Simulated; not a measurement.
Reactions of C₂H₆BN (`BN=CC`).

Program: an electronic-structure code. Geometries: PBE0-D4/def2-TZVP. ΔE: electronic, gas phase. CCSD(T)/CBS adds triple-zeta CCSD(T) − MP2 to the extrapolated MP2 energy (def2 sets, frozen cores). This one scheme is used for every species. Double bonds are as drawn, so ΔE can hold a change between cis and trans. For Ge outer-core shells are correlated without core-valence functions, which leaves a few kJ/mol of doubt a bond. Scalar relativity is left out up to krypton. Each species was taken in one conformer, which may not be the lowest. Close contacts that the SMILES don't draw, and that count in the energies: H···B 1.34 Å in `BB[SiH2]O`.

Q: Order these by ΔE at CCSD(T)/CBS, lowest first. (Best estimate.)
A. `BN=CC` → `C=NBC`
B. `BN=CC` + `O[SiH2][BH][GeH3]` → `BB[SiH2]O` + `C/C=[N]\[GeH3]`
C. `BN=CC` → `[BH3-][N+]#CC`
D. `BN=CC` → `BC(C)=N`
E. `BN=CC` + `CO[CH2][AlH][SiH3]` → `[BH2][AlH][CH2]OC` + `C/C=N\[SiH3]`

A: A (-0.18 eV), C (+0.79 eV), B (+1.01 eV), D (+1.24 eV), E (+1.35 eV).

Largest T1 diagnostic: 0.015, for `BC(C)=N`.

Wall times of runs on species here: PBE0-D4/def2-TZVP vibrational analysis (8 runs), 61 s to 3.8 min each. They ran on 2 to 4 threads of various AMD EPYC, Arm Neoverse and Intel Xeon processors (where recorded). Some shared hosts; development build.
